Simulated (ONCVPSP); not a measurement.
Pseudopotential generation for Rn: ONCV, LDA (Perdew-Zunger), scalar-relativistic.

| Item | Value |
| --- | --- |
| Element | Rn |
| Generator | ONCVPSP 4.0.1 |
| Type | optimised norm-conserving Vanderbilt (ONCV) |
| Functional | LDA (Perdew-Zunger) |
| Relativity | scalar-relativistic |
| Frozen core | [Xe] 4f14 5d10 |
| Valence charge | 8 |
| Reference configuration | 6s2 6p5 (charge +1) |
| Partial waves | 6s: rc 1.45 bohr, ncon 4, nbas 8, qcut 4.1 1/bohr, 1 projector; 6p: rc 2.05 bohr, ncon 4, nbas 8, qcut 3.2 1/bohr, 2 projectors, debl 0.6 Ha; d scattering state at 0.16 Ha: rc 1.70 bohr, ncon 4, nbas 7, qcut 5.9 1/bohr, 2 projectors, debl 3.8 Ha |
| Local potential | polynomial inside 1.40 bohr (lpopt 5, dvloc0 6 Ha) |
| Core correction | Teter function, fcfact 4.25, rcfact 1.4 |

All-electron outer shells of the reference configuration (LDA (Perdew-Zunger), scalar-relativistic, ld1.x):

| shell | level (eV) | outermost node (bohr) | outermost maximum (bohr) |
| --- | --- | --- | --- |
| 5p | -137.28 | 0.45 | 0.81 |
| 5d | -55.77 | 0.48 | 0.94 |
| 6s | -31.09 | 0.90 | 1.64 |
| 6p | -16.16 | 1.04 | 2.00 |

Task: Does this generation succeed?

Result: No. ONCVPSP 4.0.1 stopped with "ERROR pspot: first pseudo wave function has node, program will stop": the optimised pseudo-wave of the first projector has a node, so the radial equation cannot be inverted for a potential. It happened in the s channel.

The ONCVPSP run behind this lasted 0.35 s of wall time on one thread (processor not recorded).
